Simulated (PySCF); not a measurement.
C3H12OSi2, SMILES C([SiH2]CC)[SiH2]O.

Geometry optimised at B3LYP-D3(BJ)/def2-SVP. This is a generated structure with no PubChem entry under its InChIKey; it may be hypothetical. Other conformers were not sampled.

Two levels are set side by side: PBE/def2-TZVP (PySCF) and PBE0/def2-TZVP (PySCF). Same geometry, gas phase. Differences are taken from unrounded values.

```csv
quantity,PBE0,PBE,PBE minus PBE0
orbital gap (eV),8.41,6.17,-2.24
highest occupied level (eV),-8.20,-6.82,1.38
lowest empty level (eV),0.21,-0.65,-0.86
dipole moment (D),1.96,1.92,-0.04
```

Without exact exchange PBE keeps part of each electron's self-repulsion, which lifts occupied levels and narrows the gap. Differences between two approximate levels are no errors against the true value.

Rough cost on one machine, each run with all the roots and properties that it gave: PBE0 against PBE within a factor of 2.
